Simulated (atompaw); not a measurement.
**Building the PAW (atompaw) potential for Ti (Z = 22) (PBEsol, scalar-relativistic).**

atompaw 4.2.0.5 input, output lines left out:

```
Ti 22
GGA-PBESOL scalarrelativistic loggrid 1500 logderivrange -6 5 276
4 4 3 0 0 0
4 0 0
4 1 0
3 2 2
0 0 0
c
c
c
v
c
v
v
v
2
3.00 2.25 2.45 2.55
y
1.5
n
n
y
-0.8
n
custom rrkj vanderbiltortho besselshape
3 0 ultrasoft
3.00
3.00
1.80
3.00
3.00
3.00
```

All-electron outer shells of the reference configuration (PBEsol, scalar-relativistic, ld1.x):

```tsv
shell	level (eV)	outermost node (bohr)	outermost maximum (bohr)
3s	-78.33	0.40	0.87
3p	-54.64	0.37	0.90
3d	-19.62	–	0.97
4s	-16.65	1.23	2.58
4p	-12.19	1.35	3.07
```

Results:

| Quantity | Value |
| --- | --- |
| Cutoffs needed | 25 Ry and 45 Ry (the cutoffs (Ry, on a coarse ladder) from which the occupation-weighted sum of valence levels, in a spherical-Bessel basis at the reference potential, stays within 10 and 1 mRy of its value at 400 Ry) |
| Ghost test | no extra level below or beside the all-electron valence levels (s, p, d, f tested) (spherical-Bessel basis up to 400 Ry, 20 bohr box) |
| Lowest eigenvalue of the overlap operator | 0.11 (d channel) |
| Overlap eigenvalues printed by atompaw (projector basis) | 0.0237, 0.41, 0.654, 25, 51.6, 55.8 |
| Share of each valence orbital outside the PAW sphere | 4s 43 %, 3p 0 %, 4p 62 %, 3d 4 % |

Generation and tests took about 1.9 s on one core of a shared server CPU.
